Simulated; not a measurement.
`[SiH3][CH2][AlH][Br]` + `C=C(O)Cl` → `C=C(Cl)O[SiH3]` + `[CH3][AlH][Br]`  (ligand exchange at the Si–C bond)

Computed with an electronic-structure code on PBE0-D4/def2-TZVP structures; ΔE is electronic, products minus reactants. CCSD(T)/CBS is the MP2 limit (def2-TZVPP, def2-QZVPP) plus CCSD(T) − MP2 in def2-TZVPP, frozen cores. Functionals use def2-TZVPP. B3LYP here is the variant with VWN-RPA as its local correlation; programs differ in this. For Br outer-core shells are correlated without core-valence functions, which leaves a few kJ/mol of doubt a bond. Scalar relativity is left out up to krypton. One conformer a species, not always the lowest.

| level | ΔE (kJ/mol) | difference from CCSD(T)/CBS |
| --- | --- | --- |
| PBE-D4 | -67.8 | 9.4 |
| r2SCAN-D4 | -76.0 | 1.2 |
| PBE0-D4 | -69.0 | 8.2 |
| ωB97M-V | -76.9 | 0.3 |
| B2PLYP | -82.3 | -5.1 |
| PBE0 | -68.9 | 8.3 |
| B3LYP | -82.6 | -5.4 |
| CCSD/def2-TZVPP | -77.9 | -0.7 |
| CCSD(T)/def2-TZVPP | -76.5 | 0.7 |
| MP2/CBS(def2) | -78.9 | -1.7 |
| CCSD(T)/CBS | -77.2 | 0 |

Largest T1 diagnostic among the species: 0.012.

In def2-TZVPP, CCSD(T) changes the Hartree–Fock value by +13.6 kJ/mol (the triples alone add +1.4 kJ/mol) and MP2 changes it by +11.9 kJ/mol.

CCSD(T)/CBS has its own doubt, a few kJ/mol and more with outer-core shells, so smaller differences from it don't rank the levels.

Wall times of runs on species here (7 to 10 atoms): PBE-D4/def2-TZVPP single point (4 runs), 1.2 to 2.8 s each on 2 to 4 threads; CCSD(T)/def2-TZVPP single point (4 runs), 3.7 s to 2.7 min each on 2 to 4 threads, plus one NVIDIA H100 GPU for one of the runs. They ran on various AMD EPYC, Arm Neoverse and Intel Xeon processors. The hosts and some GPUs were shared with other jobs. The program was a development build.
